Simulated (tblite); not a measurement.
Computed with GFN2-xTB (tblite): harmonic, unscaled wavenumbers at the GFN2-xTB geometry, gas phase. This tight-binding method is rough: wavenumbers can miss measured ones by several per cent, in bad cases by 10 to 20. Modes of hydrogen on phosphorus and silicon can be 10 to 20 % off. One conformer each. Thermal functions are those of the rigid rotor and harmonic oscillator, without mixing of conformers.

Task: Order these by their zero-point energy, highest first (kJ/mol).
A. `CP([SiH3])C(F)(F)F`
B. `C[C@@H]1C[SiH2][C@H]1F`
C. `C/C([SiH3])=C/CF`
D. `O=[P@@H]1C[C@H]1C(F)(F)F`
E. `C#CP=C=C(C)[SiH3]`

Result: B (307.8), C (296.1), E (238.0), A (196.2), D (182.7).

```json
{"SMILES": "C[C@@H]1C[SiH2][C@H]1F", "atoms": "15", "mass (u)": "104.05", "symmetry number": "1", "modes under 300 cm⁻¹": "4", "ZPE (kJ/mol)": "307.8", "S translation (J/(mol K))": "158.5", "S rotation": "109.8", "S vibration": "39.5", "S": "307.7", "Cp": "89.8"}
{"SMILES": "C/C([SiH3])=C/CF", "atoms": "15", "mass (u)": "104.05", "symmetry number": "1", "modes under 300 cm⁻¹": "6", "ZPE (kJ/mol)": "296.1", "S translation (J/(mol K))": "158.5", "S rotation": "110.8", "S vibration": "59.8", "S": "329.1", "Cp": "100.9"}
{"SMILES": "C#CP=C=C(C)[SiH3]", "atoms": "14", "mass (u)": "126.01", "symmetry number": "1", "modes under 300 cm⁻¹": "8", "ZPE (kJ/mol)": "238.0", "S translation (J/(mol K))": "160.9", "S rotation": "118.1", "S vibration": "91.7", "S": "370.7", "Cp": "124.8"}
{"SMILES": "CP([SiH3])C(F)(F)F", "atoms": "13", "mass (u)": "145.99", "symmetry number": "1", "modes under 300 cm⁻¹": "8", "ZPE (kJ/mol)": "196.2", "S translation (J/(mol K))": "162.7", "S rotation": "115.4", "S vibration": "78.0", "S": "356.1", "Cp": "120.0"}
{"SMILES": "O=[P@@H]1C[C@H]1C(F)(F)F", "atoms": "12", "mass (u)": "144.00", "symmetry number": "1", "modes under 300 cm⁻¹": "5", "ZPE (kJ/mol)": "182.7", "S translation (J/(mol K))": "162.5", "S rotation": "115.4", "S vibration": "52.2", "S": "330.2", "Cp": "96.9"}
```

Entropies and Cp are for 200 K and 1 bar.

Run times: 4 of the runs behind this (GFN2-xTB harmonic vibrations; inputs of 12 to 15 atoms) needed 0.26 to 0.41 s of wall time each, on one thread of Arm Neoverse V1 or Arm Neoverse V2. The hosts were shared with other jobs.
